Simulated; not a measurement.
Molecular dynamics of FH7SSi2

input.yaml

```yaml
crystal:
  periodic: [false, false, false]
  atoms:
    - { symbol: Si, position_ang: [-0.698567, -0.030181, -0.666319] }
    - { symbol: F, position_ang: [-0.073084, -1.698706, 0.084728] }
    - { symbol: H, position_ang: [-0.736945, 1.216363, -1.512659] }
    - { symbol: H, position_ang: [-1.966924, -0.691432, -1.053133] }
    - { symbol: Si, position_ang: [-0.274859, 0.794166, 1.474266] }
    - { symbol: H, position_ang: [0.862637, -1.677909, -0.817269] }
    - { symbol: S, position_ang: [1.185927, -0.800068, -1.99529] }
    - { symbol: H, position_ang: [-0.819819, -0.091501, 2.534427] }
    - { symbol: H, position_ang: [1.210311, 0.812205, 1.629465] }
    - { symbol: H, position_ang: [-0.766313, 2.184963, 1.68096] }
    - { symbol: H, position_ang: [2.077634, -0.017901, -1.359176] }
basis:
  gaussian: { orbitals: "6-31G*" }
hamiltonian:
  xc: r2scanh
  dispersion: d4
md:
  timestep: 0.5
  n_steps: 158
  ensemble: nve
  temperature: 300.0
  initial_velocities: maxwell_boltzmann
  seed: 11099
```

Command:

```bash
$ dft run input.yaml --threads 2 --pin off --max-ram 3072MiB --backend cpu --events-out ev --progress --plain --runs-dir out
```

It starts at the highest image of a converged band, a first-order saddle point between two minima.

Output, in part (step lines, the closing report, with atoms numbered from 0):

```
md step     0: t =     0.00 fs  T =   300.0 K  F+E_penalty+E_count = -29415.54838548 eV  E_kin = 0.349002 eV  conserved = -29415.19938348 eV  (24 SCF iters)
md step     1: t =     0.50 fs  T =   295.2 K  F+E_penalty+E_count = -29415.54276253 eV  E_kin = 0.343419 eV  conserved = -29415.19934381 eV  (28 SCF iters)
md step     2: t =     1.00 fs  T =   281.4 K  F+E_penalty+E_count = -29415.52656506 eV  E_kin = 0.327381 eV  conserved = -29415.19918442 eV  (28 SCF iters)
md step     3: t =     1.50 fs  T =   260.8 K  F+E_penalty+E_count = -29415.50237440 eV  E_kin = 0.303443 eV  conserved = -29415.19893103 eV  (28 SCF iters)
md step     4: t =     2.00 fs  T =   236.9 K  F+E_penalty+E_count = -29415.47421345 eV  E_kin = 0.275574 eV  conserved = -29415.19863940 eV  (23 SCF iters)
md step     5: t =     2.50 fs  T =   213.4 K  F+E_penalty+E_count = -29415.44667947 eV  E_kin = 0.248300 eV  conserved = -29415.19837948 eV  (23 SCF iters)
md step     6: t =     3.00 fs  T =   194.0 K  F+E_penalty+E_count = -29415.42385103 eV  E_kin = 0.225635 eV  conserved = -29415.19821585 eV  (23 SCF iters)
md step     7: t =     3.50 fs  T =   180.6 K  F+E_penalty+E_count = -29415.40830023 eV  E_kin = 0.210117 eV  conserved = -29415.19818359 eV  (23 SCF iters)
[... lines left out ...]
Total energy: -29416.34530924 eV, -1081.0307509995 hartree
Atom 0 at    -0.609627     0.370677    -0.990286 Å, force    -1.356819     0.097782     0.660385 eV/Å
Atom 1 at    -0.040628    -2.621334     0.711574 Å, force     0.382506     0.049328    -1.081171 eV/Å
Atom 2 at    -0.914426     1.686407    -1.607440 Å, force    -0.076314     0.028073    -0.148616 eV/Å
Atom 3 at    -1.743867    -0.587245    -1.185707 Å, force     0.144283     0.227432    -0.102264 eV/Å
Atom 4 at    -0.187604     0.731611     1.241702 Å, force    -0.676975    -0.674999     0.348159 eV/Å
Atom 5 at     0.330359    -2.606676    -0.166674 Å, force    -0.288547     0.074141     0.975742 eV/Å
Atom 6 at     1.032085    -0.540093    -1.870588 Å, force     1.086513    -0.756565    -0.884876 eV/Å
Atom 7 at    -0.419950    -0.386340     2.187236 Å, force    -0.056630    -0.082714    -0.163052 eV/Å
Atom 8 at     1.183261     1.139495     1.411801 Å, force     0.947870     0.418553     0.044918 eV/Å
Atom 9 at    -1.100322     1.800736     1.613582 Å, force    -0.313351     0.674705     0.310536 eV/Å
Atom 10 at     1.897676     0.383264    -1.424810 Å, force     0.207464    -0.055736     0.040237 eV/Å
Dipole moment:     0.125423     0.222831    -0.177555 e Å
```

The steps, from the saved trajectory:

| time (fs) | T (K) | potential energy less start (eV) | conserved less start (meV/atom) |
| --- | --- | --- | --- |
| 0 | 300 | 0.000 | 0.00 |
| 2.5 | 213 | 0.102 | 0.09 |
| 5 | 174 | 0.147 | 0.07 |
| 7.5 | 155 | 0.169 | 0.05 |
| 10 | 114 | 0.217 | 0.10 |
| 12.5 | 173 | 0.149 | 0.06 |
| 15 | 216 | 0.098 | 0.04 |
| 17.5 | 181 | 0.139 | 0.07 |
| 20 | 175 | 0.147 | 0.07 |
| 22.5 | 184 | 0.136 | 0.05 |
| 25 | 189 | 0.130 | 0.09 |
| 27.5 | 277 | 0.027 | 0.06 |
| 30 | 361 | -0.071 | 0.03 |
| 32.5 | 371 | -0.081 | 0.09 |
| 35 | 436 | -0.158 | 0.04 |
| 37.5 | 491 | -0.221 | 0.02 |
| 40 | 489 | -0.219 | 0.11 |
| 42.5 | 614 | -0.365 | 0.07 |
| 45 | 748 | -0.521 | 0.00 |
| 47.5 | 814 | -0.597 | 0.07 |
| 50 | 935 | -0.739 | 0.03 |
| 52.5 | 1003 | -0.818 | 0.04 |
| 55 | 1007 | -0.822 | 0.07 |
| 57.5 | 1050 | -0.873 | -0.01 |
| 60 | 1036 | -0.856 | 0.06 |
| 62.5 | 1005 | -0.821 | 0.00 |
| 65 | 960 | -0.767 | 0.11 |
| 67.5 | 958 | -0.765 | 0.00 |
| 70 | 870 | -0.662 | 0.11 |
| 72.5 | 910 | -0.709 | 0.06 |
| 75 | 964 | -0.773 | -0.06 |
| 77.5 | 913 | -0.712 | 0.14 |

All steps were run. The conserved energy stayed within 0.14 meV per atom of its start (net change -0.0039 meV per atom), so the integration is sound. The kinetic energy rose, since the run started high on the potential surface and went downhill. It ends in pieces (FH + H6SSi2), so much of that is their flight and rotation, not heat. A run of 0.079 ps of so small a system gives no equilibrium averages. The orbitals stay closed-shell, which can raise the energy where a bond breaks towards radicals; this wasn't checked here.

Between its relaxed ends the band would form Si1–S7, F2–H6 and break Si1–F2, H6–S7. These pairs go: Si1–S7 2.43 → 2.07 Å, F2–H6 1.30 → 0.95 Å, Si1–F2 1.93 → 3.49 Å, H6–S7 1.50 → 2.77 Å. In the last frame they stand as after the step (other bonds may differ from the relaxed reactants and products). It ends as FH + H6SSi2. Pairs count as bonded within 1.25 times the sum of covalent radii (0.12 Å more for H–H).

Last frame:

```xyz
11
Properties=species:S:1:pos:R:3
Si -0.610 0.371 -0.990
F -0.041 -2.621 0.712
H -0.914 1.686 -1.607
H -1.744 -0.587 -1.186
Si -0.188 0.732 1.242
H 0.330 -2.607 -0.167
S 1.032 -0.540 -1.871
H -0.420 -0.386 2.187
H 1.183 1.139 1.412
H -1.100 1.801 1.614
H 1.898 0.383 -1.425
```

Run time: 10 min on 2 threads of Intel(R) Xeon(R) Platinum 8259CL CPU @ 2.50GHz (Skylake/Cascade Lake) (shared host), peak memory 0.22 GiB.
